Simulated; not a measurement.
Single points on C₁₂H₂₄O₁₈Sn₆ (started as a model of: [RSn(O)(O2CR')]6, R = Me, R' = H).

```yaml
crystal:
  periodic: [false, false, false]
  atoms:
    - {symbol: Sn, position_ang: [2.216884, 0.000873, 1.189684]}
    - {symbol: O, position_ang: [0.963874, 1.670168, 0.909278]}
    - {symbol: Sn, position_ang: [-1.110761, 1.919517, 1.190272]}
    - {symbol: O, position_ang: [-1.926943, -0.001550, 0.907853]}
    - {symbol: Sn, position_ang: [-1.109579, -1.924674, 1.186377]}
    - {symbol: O, position_ang: [0.963042, -1.669883, 0.907061]}
    - {symbol: O, position_ang: [1.927353, 0.001531, -0.907674]}
    - {symbol: Sn, position_ang: [1.109740, 1.924498, -1.186455]}
    - {symbol: O, position_ang: [-0.962931, 1.670002, -0.906970]}
    - {symbol: Sn, position_ang: [-2.216693, -0.000754, -1.189568]}
    - {symbol: O, position_ang: [-0.963669, -1.670105, -0.909395]}
    - {symbol: Sn, position_ang: [1.111033, -1.919371, -1.190224]}
    - {symbol: C, position_ang: [2.432488, -0.008229, 3.309324]}
    - {symbol: O, position_ang: [3.880981, 1.397437, 0.862383]}
    - {symbol: O, position_ang: [3.150235, 2.668332, -0.863779]}
    - {symbol: C, position_ang: [3.990225, 2.303958, -0.002022]}
    - {symbol: O, position_ang: [3.882623, -1.392616, 0.868461]}
    - {symbol: O, position_ang: [3.153387, -2.659038, -0.861647]}
    - {symbol: C, position_ang: [3.990792, -2.299965, 0.004955]}
    - {symbol: C, position_ang: [-1.209440, 2.128928, 3.308551]}
    - {symbol: O, position_ang: [-0.738300, 4.059722, 0.871910]}
    - {symbol: O, position_ang: [0.730583, 4.063291, -0.851731]}
    - {symbol: C, position_ang: [-0.001037, 4.607906, 0.013559]}
    - {symbol: O, position_ang: [-3.153111, 2.659158, 0.862004]}
    - {symbol: O, position_ang: [-3.882482, 1.392642, -0.867970]}
    - {symbol: C, position_ang: [-3.990668, 2.299933, -0.004418]}
    - {symbol: C, position_ang: [-1.240985, -2.130659, 3.303007]}
    - {symbol: O, position_ang: [-3.149996, -2.668701, 0.863400]}
    - {symbol: O, position_ang: [-3.880827, -1.397310, -0.862337]}
    - {symbol: C, position_ang: [-3.990185, -2.303808, 0.002080]}
    - {symbol: O, position_ang: [-0.729759, -4.063432, 0.851487]}
    - {symbol: O, position_ang: [0.739187, -4.059591, -0.872155]}
    - {symbol: C, position_ang: [0.002269, -4.608016, -0.013498]}
    - {symbol: C, position_ang: [1.240149, 2.128564, -3.303347]}
    - {symbol: C, position_ang: [-2.433561, 0.009269, -3.309091]}
    - {symbol: C, position_ang: [1.210151, -2.127689, -3.308605]}
    - {symbol: H, position_ang: [1.496233, 0.337996, 3.770163]}
    - {symbol: H, position_ang: [2.665862, -1.030598, 3.636273]}
    - {symbol: H, position_ang: [3.252486, 0.673614, 3.573548]}
    - {symbol: H, position_ang: [4.955936, 2.856561, -0.003927]}
    - {symbol: H, position_ang: [4.952536, -2.859518, 0.008918]}
    - {symbol: H, position_ang: [-2.071993, 2.767012, 3.544797]}
    - {symbol: H, position_ang: [-1.340713, 1.138744, 3.767961]}
    - {symbol: H, position_ang: [-0.280345, 2.598073, 3.659597]}
    - {symbol: H, position_ang: [0.002369, 5.720290, 0.018703]}
    - {symbol: H, position_ang: [-4.952541, 2.859250, -0.008124]}
    - {symbol: H, position_ang: [-2.140370, -1.607966, 3.655057]}
    - {symbol: H, position_ang: [-1.309836, -3.202863, 3.531264]}
    - {symbol: H, position_ang: [-0.339701, -1.707822, 3.768427]}
    - {symbol: H, position_ang: [-4.955802, -2.856546, 0.003710]}
    - {symbol: H, position_ang: [-0.001346, -5.720672, -0.019143]}
    - {symbol: H, position_ang: [2.145471, 1.615243, -3.653842]}
    - {symbol: H, position_ang: [0.344054, 1.694622, -3.768483]}
    - {symbol: H, position_ang: [1.297015, 3.200935, -3.533815]}
    - {symbol: H, position_ang: [-1.503660, -0.352910, -3.770273]}
    - {symbol: H, position_ang: [-3.264777, -0.659390, -3.571563]}
    - {symbol: H, position_ang: [-2.650557, 1.034786, -3.637140]}
    - {symbol: H, position_ang: [2.079359, -2.756168, -3.545790]}
    - {symbol: H, position_ang: [0.286036, -2.606863, -3.659040]}
    - {symbol: H, position_ang: [1.330219, -1.136179, -3.767996]}
basis:
  gaussian: {orbitals: def2-SVP, initial_orbitals: start.molden}
hamiltonian: {xc: pbe}
correlation: {method: rpa}
scf: {omitted_lower_state_checks: [starts]}
```

The file start.molden holds the orbitals of an earlier run on this structure, at another level or in another basis.

```sh
$ dft run in.yaml --threads 4 --pin off --events-out ev --progress --plain --max-ram 66560MiB --backend cuda --devices 0, --max-vram 37GiB
```

Output, abridged:

```
Functional definition: PBE
7346 factors; integrals over basis functions are off by at most 1.1e-3 eV
mean field evaluation 1: about -84593.7069 eV, gradient 1.8e1 eV
mean field evaluation 2: about -84594.6738 eV, gradient 7.7e-1 eV
mean field evaluation 4: about -84594.6102 eV, gradient 3.4e-3 eV
mean field -84594.61019031 eV, -3108.7945842076 hartree, gradient 3.9e-6 eV, S^2 0.000000; 0 other end points of the search recorded, 0 dependent functions left out
54 core orbitals not correlated: weight in the atoms' cores, before any rotation towards them, 1.000 or more for the frozen orbitals, at most 0.000 for the correlated occupied ones
reference -84210.15724871 eV, -3094.6661991955 hartree; 132, 132 occupied and 510, 510 virtual orbitals, 7346 factors
Total energy: -84445.98468177 eV, -3103.3326975107 hartree
Checks for a lower state left out: starts
```

Hardware: 4 threads of AMD EPYC 7R13 on a shared host and a share (37 GiB) of an NVIDIA H100 80GB HBM3. Wall time 17 s, peak host memory 6 GiB.

The first input with `gaussian: {orbitals: STO-3G}`, `hamiltonian: {xc: hf}`, `output: {orbitals: {seedname: orbitals}}` and without the key `correlation` (abridged; 8.5 s):

```
Functional definition: HF
mean field -1022407.41211139 eV, -37572.7793824591 hartree, gradient 2.4e-5 eV, S^2 0.000000
Total energy: -1022407.41211139 eV, -37572.7793824591 hartree
Checks for a lower state left out: starts
```

As the first input, with `gaussian: {orbitals: def2-SVP, fitting: {mean_field: def2-universal-jkfit}, initial_orbitals: start.molden}`, `hamiltonian: {xc: {name: B2PLYP}}` and without the key `correlation` (abridged; 11 s):

```
Functional definition: B2PLYP
mean field -84507.95419599 eV, -3105.6100351539 hartree, gradient 1.9e-6 eV, S^2 0.000000
54 core orbitals not correlated: weight in the atoms' cores, before any rotation towards them, 1.000 or more for the frozen orbitals, at most 0.000 for the correlated occupied ones
second order -192.42287392 eV of doubles, -0.00000000 eV of singles
Total energy: -84559.90877593 eV, -3107.5193307506 hartree
Checks for a lower state left out: starts
```

Geometry: r2SCAN-D4/def2-SVP.

In the def2 sets Sn takes a core potential, while STO-3G treats all electrons; there is no spin–orbit coupling. Correlated methods freeze 54 core orbitals; core or outer-core shells of Sn are correlated, in sets that lack core-valence functions. Single mean-field runs in def2-SVP are fitted with def2-universal-jkfit.
